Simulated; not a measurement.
Nudged elastic band run: F2GeH6OSi

Input:

```yaml
crystal:
  periodic: [false, false, false]
  atoms:
    - { symbol: Ge, position_ang: [-0.370059, 0.520176, -0.104759] }
    - { symbol: O, position_ang: [-0.782619, 0.686444, 1.586834] }
    - { symbol: H, position_ang: [-0.250931, 0.120286, 2.167535] }
    - { symbol: F, position_ang: [1.283549, 0.969979, -0.357474] }
    - { symbol: H, position_ang: [-1.311921, 1.318587, -0.991612] }
    - { symbol: F, position_ang: [-0.386179, -1.166078, -0.532437] }
    - { symbol: Si, position_ang: [1.574512, -2.671781, 1.361549] }
    - { symbol: H, position_ang: [0.57161, -3.661131, 0.887905] }
    - { symbol: H, position_ang: [2.32146, -2.068332, 0.227587] }
    - { symbol: H, position_ang: [2.527359, -3.330751, 2.300079] }
    - { symbol: H, position_ang: [0.878519, -1.585897, 2.119192] }
basis:
  gaussian: { orbitals: def2-SVP }
hamiltonian:
  xc: b3lyp
  dispersion: d4
neb:
  order_check: false
  images: 6
  f_tol: 0.05
  max_iterations: 60
  climbing: false
  final_atoms:
    - { symbol: Ge, position_ang: [0.54326407, -0.09908133, -0.19660212] }
    - { symbol: O, position_ang: [-0.50052967, -0.56044223, 2.36838164] }
    - { symbol: H, position_ang: [-1.26033318, -0.74686085, 1.7918875] }
    - { symbol: F, position_ang: [0.86693661, -0.0023117, -1.91484479] }
    - { symbol: H, position_ang: [0.69382139, 1.33886447, 0.32619478] }
    - { symbol: F, position_ang: [-1.18941261, -0.45521751, -0.19364315] }
    - { symbol: Si, position_ang: [1.68733492, -1.9852986, 0.7184394] }
    - { symbol: H, position_ang: [0.68134612, -3.06043195, 0.9395699] }
    - { symbol: H, position_ang: [2.72563884, -2.46572281, -0.23688353] }
    - { symbol: H, position_ang: [2.32970019, -1.59682029, 2.00287832] }
    - { symbol: H, position_ang: [-0.52246669, -1.23517521, 3.05902104] }
  initial_path:
    images:
      - { positions_ang: [[-0.370059, 0.520176, -0.104759], [-0.782619, 0.686444, 1.586834], [-0.250931, 0.120286, 2.167535], [1.283549, 0.969979, -0.357474], [-1.311921, 1.318587, -0.991612], [-0.386179, -1.166078, -0.532437], [1.574512, -2.671781, 1.361549], [0.57161, -3.661131, 0.887905], [2.32146, -2.068332, 0.227587], [2.527359, -3.330751, 2.300079], [0.878519, -1.585897, 2.119192]] }
      - { positions_ang: [[-0.2672852, 0.37097659, -0.07346148], [-0.56707374, 0.48385949, 1.74048348], [-0.44652652, -0.0063313, 2.24857521], [1.36775464, 0.70160711, -0.40989916], [-1.15358406, 1.30041257, -0.85273826], [-0.49672267, -1.22743988, -0.54444815], [1.51906298, -2.49548916, 1.20671769], [0.57507062, -3.54941666, 0.82819433], [2.39898755, -2.09809979, 0.16677451], [2.30351599, -2.91383447, 2.27771238], [0.8221004, -1.4347425, 2.07648845]] }
      - { positions_ang: [[-0.16451141, 0.22177717, -0.04216396], [-0.35152847, 0.28127497, 1.89413297], [-0.64212204, -0.13294859, 2.32961542], [1.45196029, 0.43323523, -0.46232432], [-0.99524712, 1.28223815, -0.71386453], [-0.60726633, -1.28880176, -0.5564593], [1.46361396, -2.31919732, 1.05188637], [0.57853124, -3.43770232, 0.76848367], [2.4765151, -2.12786758, 0.10596203], [2.07967297, -2.49691794, 2.25534576], [0.7656818, -1.283588, 2.0337849]] }
      - { positions_ang: [[-0.06173761, 0.07257776, -0.01086644], [-0.13598321, 0.07869046, 2.04778245], [-0.83771756, -0.25956589, 2.41065562], [1.53616593, 0.16486334, -0.51474948], [-0.83691018, 1.26406372, -0.57499079], [-0.71781, -1.35016365, -0.56847044], [1.40816494, -2.14290549, 0.89705506], [0.58199187, -3.32598797, 0.708773], [2.55404265, -2.15763538, 0.04514954], [1.85582996, -2.0800014, 2.23297913], [0.7092632, -1.13243351, 1.99108135]] }
      - { positions_ang: [[0.06873711, -0.01588757, -0.02398688], [-0.09568473, -0.09943614, 2.15943212], [-0.98191787, -0.38344401, 2.35699169], [1.47664988, 0.02596467, -0.73723103], [-0.55037555, 1.2669605, -0.38673268], [-0.83255765, -1.24861215, -0.52007132], [1.4242825, -2.04483657, 0.80518226], [0.59766846, -3.24017382, 0.7161537], [2.61178249, -2.21440549, -0.02120339], [1.82759299, -1.83229702, 2.19052189], [0.50912239, -1.08233039, 2.12534264]] }
      - { positions_ang: [[0.22691277, -0.04361882, -0.08152529], [-0.23063304, -0.25310484, 2.22908196], [-1.07472297, -0.50458296, 2.16862363], [1.27341212, 0.01653921, -1.12976895], [-0.13564324, 1.29092849, -0.14909019], [-0.95150931, -0.98414727, -0.41126193], [1.51196664, -2.02499058, 0.77626797], [0.62556101, -3.18025986, 0.79062576], [2.6497346, -2.29817793, -0.09309677], [1.99496205, -1.75380477, 2.12797404], [0.16525937, -1.13327867, 2.43656878]] }
      - { positions_ang: [[0.38508842, -0.07135008, -0.1390637], [-0.36558136, -0.40677354, 2.2987318], [-1.16752808, -0.62572191, 1.98025556], [1.07017436, 0.00711376, -1.52230687], [0.27908907, 1.31489648, 0.0885523], [-1.07046096, -0.71968239, -0.30245254], [1.59965078, -2.00514459, 0.74735369], [0.65345357, -3.12034591, 0.86509783], [2.68768672, -2.38195037, -0.16499015], [2.16233112, -1.67531253, 2.06542618], [-0.17860366, -1.18422694, 2.74779491]] }
      - { positions_ang: [[0.54326407, -0.09908133, -0.19660212], [-0.50052967, -0.56044223, 2.36838164], [-1.26033318, -0.74686085, 1.7918875], [0.86693661, -0.0023117, -1.91484479], [0.69382139, 1.33886447, 0.32619478], [-1.18941261, -0.45521751, -0.19364315], [1.68733492, -1.9852986, 0.7184394], [0.68134612, -3.06043195, 0.9395699], [2.72563884, -2.46572281, -0.23688353], [2.32970019, -1.59682029, 2.00287832], [-0.52246669, -1.23517521, 3.05902104]] }
```

Run as:

```bash
$ dft run input.yaml --threads 4 --pin off --max-ram 5120MiB --backend cpu --events-out ev --progress --plain --runs-dir out
```

Output, in part (warnings, iteration lines, the closing report on the highest movable image, with atoms numbered from 0):

```
NEB end point (image 0): max|allowed force component| = 1.830e-2 eV/Å (the criterion of neb.relax_end_points is 1.000e-2)
NEB end point (image 7): max|allowed force component| = 1.509e-2 eV/Å (the criterion of neb.relax_end_points is 1.000e-2)
NEB iter   1: max|band force component| = 3.586e1 eV/Å  barrier→ = 7.6929 eV  barrier← = 7.5687 eV  Δτ_max = 0.2000 Å  (206 SCF iters)
NEB iter   2: max|band force component| = 5.298e0 eV/Å  barrier→ = 3.0348 eV  barrier← = 2.9106 eV  Δτ_max = 0.2000 Å  (184 SCF iters)
NEB iter   3: max|band force component| = 2.119e0 eV/Å  barrier→ = 2.4758 eV  barrier← = 2.3516 eV  Δτ_max = 0.2000 Å  (180 SCF iters)
NEB iter   4: max|band force component| = 1.405e0 eV/Å  barrier→ = 2.4110 eV  barrier← = 2.2868 eV  Δτ_max = 0.1542 Å  (171 SCF iters)
NEB iter   5: max|band force component| = 9.481e-1 eV/Å  barrier→ = 2.1251 eV  barrier← = 2.0009 eV  Δτ_max = 0.1995 Å  (169 SCF iters)
NEB iter   6: max|band force component| = 6.535e-1 eV/Å  barrier→ = 1.7465 eV  barrier← = 1.6223 eV  Δτ_max = 0.1899 Å  (172 SCF iters)
NEB iter   7: max|band force component| = 3.086e0 eV/Å  barrier→ = 1.8663 eV  barrier← = 1.7421 eV  Δτ_max = 0.0980 Å  (167 SCF iters)
NEB iter   8: max|band force component| = 8.072e-1 eV/Å  barrier→ = 1.7965 eV  barrier← = 1.6723 eV  Δτ_max = 0.1287 Å  (174 SCF iters)
NEB iter   9: max|band force component| = 2.551e-1 eV/Å  barrier→ = 1.7682 eV  barrier← = 1.6440 eV  Δτ_max = 0.0527 Å  (173 SCF iters)
NEB iter  10: max|band force component| = 1.825e-1 eV/Å  barrier→ = 1.7477 eV  barrier← = 1.6235 eV  Δτ_max = 0.1922 Å  (166 SCF iters)
NEB iter  11: max|band force component| = 2.788e-1 eV/Å  barrier→ = 1.7002 eV  barrier← = 1.5760 eV  Δτ_max = 0.0976 Å  (170 SCF iters)
NEB iter  12: max|band force component| = 3.039e-1 eV/Å  barrier→ = 1.7414 eV  barrier← = 1.6172 eV  Δτ_max = 0.0491 Å  (173 SCF iters)
NEB iter  13: max|band force component| = 2.935e-1 eV/Å  barrier→ = 1.7676 eV  barrier← = 1.6434 eV  Δτ_max = 0.0492 Å  (170 SCF iters)
NEB iter  14: max|band force component| = 1.566e-1 eV/Å  barrier→ = 1.7309 eV  barrier← = 1.6067 eV  Δτ_max = 0.0491 Å  (167 SCF iters)
NEB iter  15: max|band force component| = 1.030e-1 eV/Å  barrier→ = 1.7182 eV  barrier← = 1.5939 eV  Δτ_max = 0.0491 Å  (168 SCF iters)
NEB iter  16: max|band force component| = 9.328e-2 eV/Å  barrier→ = 1.7115 eV  barrier← = 1.5873 eV  Δτ_max = 0.0491 Å  (166 SCF iters)
NEB iter  17: max|band force component| = 9.462e-2 eV/Å  barrier→ = 1.7115 eV  barrier← = 1.5873 eV  Δτ_max = 0.0245 Å  (166 SCF iters)
NEB iter  18: max|band force component| = 1.050e-1 eV/Å  barrier→ = 1.7005 eV  barrier← = 1.5763 eV  Δτ_max = 0.0122 Å  (173 SCF iters)
NEB iter  19: max|band force component| = 8.172e-2 eV/Å  barrier→ = 1.6927 eV  barrier← = 1.5685 eV  Δτ_max = 0.0122 Å  (159 SCF iters)
NEB iter  20: max|band force component| = 6.193e-2 eV/Å  barrier→ = 1.6816 eV  barrier← = 1.5574 eV  Δτ_max = 0.0122 Å  (176 SCF iters)
NEB iter  21: max|band force component| = 6.090e-2 eV/Å  barrier→ = 1.6737 eV  barrier← = 1.5495 eV  Δτ_max = 0.0245 Å  (161 SCF iters)
NEB iter  22: max|band force component| = 5.970e-2 eV/Å  barrier→ = 1.6571 eV  barrier← = 1.5329 eV  Δτ_max = 0.0245 Å  (172 SCF iters)
NEB iter  23: max|band force component| = 6.030e-2 eV/Å  barrier→ = 1.6496 eV  barrier← = 1.5254 eV  Δτ_max = 0.0245 Å  (173 SCF iters)
NEB iter  24: max|band force component| = 6.570e-2 eV/Å  barrier→ = 1.6279 eV  barrier← = 1.5037 eV  Δτ_max = 0.0245 Å  (176 SCF iters)
NEB iter  25: max|band force component| = 7.685e-2 eV/Å  barrier→ = 1.6258 eV  barrier← = 1.5016 eV  Δτ_max = 0.0245 Å  (174 SCF iters)
NEB iter  26: max|band force component| = 9.021e-2 eV/Å  barrier→ = 1.6264 eV  barrier← = 1.5022 eV  Δτ_max = 0.0245 Å  (162 SCF iters)
NEB iter  27: max|band force component| = 9.128e-2 eV/Å  barrier→ = 1.6259 eV  barrier← = 1.5017 eV  Δτ_max = 0.0245 Å  (162 SCF iters)
NEB iter  28: max|band force component| = 9.683e-2 eV/Å  barrier→ = 1.6191 eV  barrier← = 1.4949 eV  Δτ_max = 0.0245 Å  (172 SCF iters)
NEB iter  29: max|band force component| = 1.041e-1 eV/Å  barrier→ = 1.6087 eV  barrier← = 1.4845 eV  Δτ_max = 0.0489 Å  (160 SCF iters)
NEB iter  30: max|band force component| = 1.181e-1 eV/Å  barrier→ = 1.5823 eV  barrier← = 1.4581 eV  Δτ_max = 0.0979 Å  (167 SCF iters)
NEB iter  31: max|band force component| = 1.395e-1 eV/Å  barrier→ = 1.5078 eV  barrier← = 1.3836 eV  Δτ_max = 0.0977 Å  (167 SCF iters)
NEB iter  32: max|band force component| = 1.376e-1 eV/Å  barrier→ = 1.4181 eV  barrier← = 1.2939 eV  Δτ_max = 0.0976 Å  (166 SCF iters)
NEB iter  33: max|band force component| = 1.328e-1 eV/Å  barrier→ = 1.3365 eV  barrier← = 1.2123 eV  Δτ_max = 0.0488 Å  (163 SCF iters)
NEB iter  34: max|band force component| = 1.104e-1 eV/Å  barrier→ = 1.3072 eV  barrier← = 1.1830 eV  Δτ_max = 0.0488 Å  (166 SCF iters)
NEB iter  35: max|band force component| = 7.727e-2 eV/Å  barrier→ = 1.2847 eV  barrier← = 1.1605 eV  Δτ_max = 0.0489 Å  (165 SCF iters)
NEB iter  36: max|band force component| = 7.741e-2 eV/Å  barrier→ = 1.2665 eV  barrier← = 1.1423 eV  Δτ_max = 0.0244 Å  (168 SCF iters)
NEB iter  37: max|band force component| = 6.794e-2 eV/Å  barrier→ = 1.2757 eV  barrier← = 1.1515 eV  Δτ_max = 0.0245 Å  (170 SCF iters)
NEB iter  38: max|band force component| = 6.195e-2 eV/Å  barrier→ = 1.2709 eV  barrier← = 1.1467 eV  Δτ_max = 0.0244 Å  (161 SCF iters)
NEB iter  39: max|band force component| = 2.958e-2 eV/Å  barrier→ = 1.2514 eV  barrier← = 1.1271 eV  Δτ_max = 0.0000 Å  (318 SCF iters)
Total energy: -71961.99361583 eV, -2644.5544877905 hartree
Atom 0 at     0.101004    -0.227715    -0.017720 Å, force     0.447997    -0.390030    -0.188150 eV/Å
Atom 1 at    -0.246883     0.152126     2.208746 Å, force     0.219792    -0.245961     0.386509 eV/Å
Atom 2 at    -1.020750    -0.356027     2.496472 Å, force    -0.181174    -0.028276     0.093496 eV/Å
Atom 3 at     1.141811    -0.482651    -1.421226 Å, force    -0.030585    -0.037234    -0.682108 eV/Å
Atom 4 at    -0.297587     1.256552    -0.239368 Å, force     0.260048    -0.277406     0.252346 eV/Å
Atom 5 at    -1.396564    -1.114800    -0.259692 Å, force     0.060799     0.044384     0.050763 eV/Å
Atom 6 at     1.614124    -2.069801     0.880017 Å, force    -0.100445     0.136302    -0.290676 eV/Å
Atom 7 at     1.064478    -3.092784    -0.038230 Å, force     0.113088    -0.163936    -0.113519 eV/Å
Atom 8 at     3.033392    -1.724055     0.611631 Å, force     0.009252     0.011339    -0.089618 eV/Å
Atom 9 at     1.581712    -2.692944     2.262824 Å, force    -0.233004     0.423579    -0.127296 eV/Å
Atom 10 at     0.480565    -0.516399     2.180945 Å, force    -0.565768     0.527240     0.708253 eV/Å
Dipole moment:    -0.040623     0.047692     0.775354 e Å
```

It converged. No image climbed, so the highest image needn't sit at the top of the path. The orbitals stay closed-shell, which can raise the energy where a bond breaks towards radicals; this wasn't checked here.

Final band (atoms are numbered from 1 in the order of the input):

```
image  path coordinate (Å)  energy (kcal/mol)  Ge1–O2 (Å)  Si7–H11 (Å)  Ge1–Si7 (Å)
    0                 0.00                0.0        1.75         1.50         4.01
    1                 1.31                0.7        1.75         1.50         4.02
    2                 2.61                1.0        1.75         1.49         3.86
    3                 3.92               23.7        1.80         1.53         3.16
    4                 5.22               28.9        2.29         2.32         2.55
    5                 6.53                6.1        2.59         2.94         2.39
    6                 7.83                3.8        2.72         3.34         2.39
    7                 9.14                2.9        2.81         3.31         2.39
```

Time of the run: 8.2 min on 4 threads of Arm Neoverse V2, with other jobs on the host, peak memory 0.31 GiB.
